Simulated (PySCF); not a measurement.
Molecule: SMILES Cl[Si](Br)(Br)Br, Br3ClSi.

Mapped SMILES: `[Cl:1][Si:2]([Br:3])([Br:4])[Br:5]`.

Geometry PBE0-D3(BJ)/def2-SVP throughout; GIAO in PySCF 2.14.0 with density-fitted response routines, gas phase, one conformer, non-relativistic; equivalent atoms averaged; basis pcSseg-2.

(1) How do the shifts δ (against HCl, TMS, HBr at the same level) depend on the functional? (ppm; last column core-seconds on shared hosts with different chips, so compare them loosely)

(2) Which nucleus moves most, in ppm?

## Answers

(1) 
```csv
functional,kind,Cl1,Si2,Br3/Br4/Br5,core-s
HF,Hartree–Fock,144.3,31.3,252.6,38
LDA,LDA,337.5,46.1,666.0,32
PBE,GGA,290.6,39.9,564.8,37
BLYP,GGA,286.6,44.5,554.6,37
BP86,GGA,289.0,41.3,562.9,37
OPBE,GGA,255.3,29.8,495.9,37
KT2,GGA,288.8,37.6,571.8,37
KT3,GGA,256.3,33.0,501.9,36
B97-D,GGA,261.1,39.5,513.2,37
B3LYP,global hybrid,253.1,45.9,484.4,35
PBE0,global hybrid,247.0,41.5,472.7,35
mPW1PW91,global hybrid,243.4,42.0,465.3,35
WP04,global hybrid,212.0,45.6,410.4,51
B97-2,global hybrid,233.7,39.9,452.3,51
BHandHLYP,global hybrid,209.5,43.3,392.2,49
CAM-B3LYP,range-separated hybrid,235.9,49.2,449.2,72
wB97X-D,range-separated hybrid,228.3,43.7,428.2,69
LC-wPBE,range-separated hybrid,206.9,46.8,391.7,71
```

(2) Br3/Br4/Br5 (bromine bonded to Si): from 252.6 ppm with HF to 666.0 ppm with LDA. The smallest spread is 19.5 ppm, at Si2.

Relativistic effects, spin–orbit coupling among them, are left out; they matter for Br and for the light atoms bonded to it.

Hardware for the timed runs behind this: one thread of Arm Neoverse V1 (where recorded). Some machines were shared with other jobs.
